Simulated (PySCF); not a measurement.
Results of a calculation; reference values are marked as such.
**Si2GeH3OF4**

Si2GeH3OF4 is a small molecule (built as: Si site whose three back bonds go to GeH3, F, OSiF3), neutral, doublet. The structure, one conformer, was relaxed in the gas phase by PBE0-D3(BJ)/def2-SVP. No frequency run checks that it is a minimum.

SMILES: F[Si]([GeH3])O[Si](F)(F)F

```xyz
11

Si   -0.841   -0.005    1.431
Ge   -1.771    0.926   -0.591
F    -1.524   -1.462    1.681
O     0.775   -0.327    1.136
Si    1.995   -0.574    0.116
F     3.258    0.304    0.521
F     2.437   -2.102    0.099
F     1.564   -0.164   -1.368
H    -0.980    2.202   -0.918
H    -1.630   -0.095   -1.734
H    -3.251    1.269   -0.364
```
Atom numbers follow the order of the file, from 1.

EPR values by unrestricted B3LYP, IGLO-III on F O Si, def2-TZVP-core on Ge, pcH-1 on H (-core: s and p functions uncontracted, three tight s functions added).

Question: Predict g and the largest hyperfine couplings. Where does the spin sit?

Answer: g = 1.9993, 2.0029, 2.0050. The spin sits on Si1 (76 %, bonded to 1 F + 1 Ge + 1 O) by Mulliken populations.
```
atom  isotope  isotropic (MHz)  dipolar, principal values (MHz)
 Si1     29Si           -753.1               -130.8, 62.8, 68.0
  F3      19F            144.9            -114.9, -108.4, 223.3
 Ge2     73Ge            -73.7                  -18.7, 8.9, 9.9
 H10       1H             67.9                   -2.9, 0.5, 2.4
  O4      17O            -54.5                  -13.8, 6.3, 7.5
 Si5     29Si            -32.2                   -3.6, 1.8, 1.8
```

Question: How do the isotropic couplings move with BHandHLYP?

Answer: Si1 -753.1 to -781.4 MHz, F3 144.9 to 172.8 MHz, Ge2 -73.7 to -73.2 MHz, H10 67.9 to 66.6 MHz.

Hyperfine couplings lack scalar relativity, which matters from Cu on.

The 2 runs behind this took 9.6 min in all, one thread each of Arm Neoverse V2 on a shared host, launched as `OMP_NUM_THREADS=1 python cluster_run.py task.json out`.
